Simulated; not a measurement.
All-electron atom: Mc I in [Rn] 5f14 6d10 7s2 7p3 (a chosen configuration; the ground configuration is not known).

Method: scalar-relativistic Kohn-Sham, r2SCAN, spin-polarised, spherical densities, finite nucleus; open shells are filled with parallel spins first (spin-orbit coupling, left out, can overturn this in heavy ions); meta-GGA in the generalised Kohn-Sham scheme; Fermi nuclear charge, rms radius 6.1 fm (estimated from 0.836 A^(1/3) + 0.57 fm); computed with a radial shooting solver on a logarithmic mesh with Libxc functionals.

Energy parts (eV):
part                       energy
total                 -1372359.18
kinetic                1862591.43
electron-nucleus      -3698570.27
Hartree                 483148.52
exchange-correlation    -19528.86

Orbitals (lengths in bohr, moments of r in powers of bohr):
orbital	occ.	eigenvalue (eV)	<r^4>	<r^2>
1s up	1	-207056.2	5.219e-08	0.0001275
1s down	1	-207056.2	5.219e-08	0.0001275
2s up	1	-42784.81	6.219e-06	0.001846
2s down	1	-42784.80	6.219e-06	0.001846
2p up	3	-31479.83	8.056e-06	0.001989
2p down	3	-31479.81	8.056e-06	0.001989
3s up	1	-11569.65	0.0002231	0.01209
3s down	1	-11569.64	0.0002231	0.01209
3p up	3	-8560.280	0.0003486	0.01490
3p down	3	-8560.269	0.0003486	0.01490
3d up	5	-6832.963	0.0002852	0.01283
3d down	5	-6832.954	0.0002852	0.01283
4s up	1	-3365.221	0.004143	0.05394
4s down	1	-3365.201	0.004143	0.05394
4p up	3	-2391.502	0.006991	0.06960
4p down	3	-2391.484	0.006991	0.06960
4d up	5	-1732.558	0.008557	0.07531
4d down	5	-1732.538	0.008557	0.07531
4f up	7	-1135.745	0.007661	0.06768
4f down	7	-1135.726	0.007660	0.06768
5s up	1	-901.8481	0.05938	0.2073
5s down	1	-901.7905	0.05938	0.2073
5p up	3	-577.9659	0.1108	0.2813
5p down	3	-577.9241	0.1108	0.2813
5d up	5	-334.8490	0.1861	0.3577
5d down	5	-334.8007	0.1860	0.3577
6s up	1	-178.5060	0.9658	0.8324
6s down	1	-178.3651	0.9681	0.8332
5f up	7	-113.3562	0.4027	0.4975
5f down	7	-113.2862	0.4027	0.4974
6p up	3	-87.5093	2.446	1.304
6p down	3	-87.4757	2.437	1.304
6d up	5	-22.2407	10.50	2.518
6d down	5	-21.9562	9.339	2.419
7s up	1	-19.4748	37.22	4.947
7s down	1	-17.9773	30.83	4.555
7p up	3	-5.1372	222.8	11.70

The highest occupied level is 7p up at -5.137 eV. The density falls to 0.001 e/bohr^3 at r = 4.87 bohr. The spin density at the nucleus is -359.1 e/bohr^3 (1s -7.5, 2s 4.7, 3s 3.4, 4s 1.5, 5s 3.4, 6s 9.3, 7s -373.9). Summed over all electrons, <r^2> = 93.91 bohr^2, which gives a Langevin (diamagnetic) susceptibility term of -74.4 x 10^-6 cm^3/mol.

Time and hardware: the run behind this took 0.36 s on one thread (processor not recorded).
